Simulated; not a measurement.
Values are calculated unless marked as measured or tabulated.
All-electron atom: Tl V in [Xe] 4f14 5d9 (the NIST ground configuration). Code: a radial shooting solver on a logarithmic mesh with Libxc functionals. Model: scalar-relativistic Kohn-Sham, SCAN, spin-polarised, spherical densities, finite nucleus; open shells are filled with parallel spins first (spin-orbit coupling, left out, can overturn this in heavy ions); meta-GGA in the generalised Kohn-Sham scheme; Fermi nuclear charge, rms radius 5.4759 fm.

Local quantities along the radius. ELF = 1/(1 + alpha^2) is the electron localisation function; alpha = (tau - tau_W)/tau_unif compares the Pauli kinetic energy density with that of the uniform gas (summed over spins). tau is taken from the large components.

```
   r/bohr * ELF (the largest magnitude, 0.999, reaches the edge; | marks zero)
 0.001109 |                                                      *
 0.001491 |                                                      *
 0.002004 |                                                      *
 0.002694 |                                                      *
 0.003594 |                                                      *
 0.004831 |                                                      *
 0.006496 |                                                     *
 0.008733 |                                                    *
  0.01165 |                                               *
  0.01566 |                                 *
  0.02105 |                   *
  0.02808 |                    *
  0.03776 |                                  *
  0.05076 |                                        *
  0.06825 |                             *
  0.09102 |                  *
   0.1224 |                               *
   0.1645 |                                      *
   0.2212 |                  *
    0.295 |                        *
   0.3967 |                                       *
   0.5333 |                           *
    0.717 |                 *
   0.9564 |                                  *
    1.286 |                                  *
    1.729 |                  *
    2.306 |    *
      3.1 *
    4.168 *
```

On this mesh the ELF has minima near r = 0.024, 0.091, 0.26, 0.72 bohr, which separate the shells, and maxima near 0.051 (0.74), 0.14 (0.70), 0.40 (0.72), 1.1 (0.69).

Self-consistent cycle (total energy in hartree, residual of the potential): 1: -20197.18995, 2e+01; 2: -20230.14118, 1e+01; 3: -20239.44610, 2e+00; 4: -20239.69899, 8e-01; 5: -20239.79380, 1e-01; 6: -20239.80702, 2e-02; 7: -20239.81204, 6e-03; 8: -20239.81209, 7e-04; 9: -20239.81205, 1e-04; 10: -20239.81205, 5e-05; 11: -20239.81205, 5e-06.

The run behind this took 0.25 s (wall time) on one thread (processor not recorded).
